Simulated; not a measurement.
Reaction (hydrogenolysis of a Ge–Si bond): `C[SiH2][GeH2][SH]` + H₂ → `[SH][GeH3]` + `C[SiH3]`

Isolated molecules relaxed with PBE0-D4/def2-TZVP; ΔE leaves out vibrations. CCSD(T)/CBS is the MP2 limit (def2-TZVPP, def2-QZVPP) plus CCSD(T) − MP2 in def2-TZVPP, frozen cores. This one scheme is used for every species. Functionals use def2-TZVPP. B3LYP here is the variant with VWN-RPA as its local correlation; programs differ in this. For Ge outer-core shells are correlated without core-valence functions, which leaves a few kJ/mol of doubt a bond. Scalar relativity is left out up to krypton. One conformer a species, not always the lowest.

| level | ΔE (kJ/mol) |
| --- | --- |
| PBE | 4.1 |
| B3LYP | -11.7 |
| SCS-MP2/def2-QZVPP | -3.9 |
| HF/CBS(def2) | -35.7 |

What does CCSD(T)/CBS give? (Estimate.)

Computed: +3.2 kJ/mol. The listed levels differ from it by 0.9, -14.9, -7.1, -38.9 kJ/mol.

Largest T1 diagnostic among the species: 0.011.

In def2-TZVPP, CCSD(T) changes the Hartree–Fock value by +32.8 kJ/mol (the triples alone add +5.9 kJ/mol) and MP2 changes it by +37.6 kJ/mol. The D4 term adds +14.2 kJ/mol with B3LYP and +8.2 kJ/mol with PBE0; it sums over pairs of atoms, weighted by their polarisabilities, and B3LYP, whose exchange is more repulsive, gets the larger term. From PBE to PBE0 (25 % exact exchange), in def2-TZVPP and without D4, ΔE moves by −5.3 kJ/mol.

CCSD(T)/CBS has its own doubt, a few kJ/mol and more with outer-core shells, so smaller differences from it don't rank the levels.

Wall times of runs on species here (2 to 12 atoms): CCSD(T)/def2-QZVPP single point, 0.15 s on 2 threads; PBE0-D4/def2-TZVP relaxation (4 runs), 0.15 to 46 s each on 2 to 4 threads; CCSD(T)/def2-TZVPP single point (4 runs), 0.1 s to 5.3 min each on 2 to 4 threads; MP2/def2-QZVPP single point (2 runs), 7.5 to 37 s each on 2 to 4 threads. They ran on Arm Neoverse V1 or Arm Neoverse V2 (where recorded). Some hosts were shared, so the times are rough. The program was a development build.
